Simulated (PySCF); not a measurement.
Al2(mu-F)2(F)4 (Al2F6), SMILES [F][Al]([F])[F].[F][Al]([F])[F] (of the two monomers; the molecule is their bridged dimer), neutral, multiplicity 1.

Geometry: r2SCAN-D4/def2-SVP. The isomer is the one that the SMILES or the coordinates give; other isomers of the formula were not compared.

Method: r2SCAN-D4/def2-SVP (PySCF).

Frequencies are harmonic and unscaled.

| mode | ν (cm⁻¹) | IR (km/mol) | Raman (Å⁴/amu) | depolarisation | moving atoms (share of kinetic energy) |
|---|---|---|---|---|---|
| 1 | 54 | 2.4 | 0.0 | – | F 100 % |
| 2 | 96 | 0.0 | 0.0 | – | F 100 % |
| 3 | 167 | 0.0 | 0.8 | 0.75 | F 70 %, Al 30 % |
| 4 | 167 | 0.0 | 0.5 | 0.70 | F 97 % |
| 5 | 198 | 0.0 | 0.3 | 0.75 | F 100 % |
| 6 | 210 | 68.2 | 0.0 | – | F 83 %, Al 17 % |
| 7 | 223 | 87.0 | 0.0 | – | F 83 %, Al 17 % |
| 8 | 260 | 0.0 | 0.2 | 0.75 | Al 59 %, F 41 % |
| 9 | 322 | 47.1 | 0.0 | – | F 88 %, Al 12 % |
| 10 | 396 | 0.0 | 1.1 | 0.45 | F 54 %, Al 46 % |
| 11 | 477 | 0.0 | 0.3 | 0.75 | F 79 %, Al 21 % |
| 12 | 574 | 163.5 | 0.0 | – | F 85 %, Al 15 % |
| 13 | 593 | 0.0 | 4.8 | 0.00 | F 95 % |
| 14 | 600 | 254.4 | 0.0 | – | Al 51 %, F 49 % |
| 15 | 810 | 325.1 | 0.0 | – | F 64 %, Al 36 % |
| 16 | 854 | 0.0 | 3.0 | 0.09 | F 55 %, Al 45 % |
| 17 | 994 | 0.0 | 0.5 | 0.75 | Al 53 %, F 47 % |
| 18 | 1007 | 295.8 | 0.0 | – | Al 55 %, F 45 % |
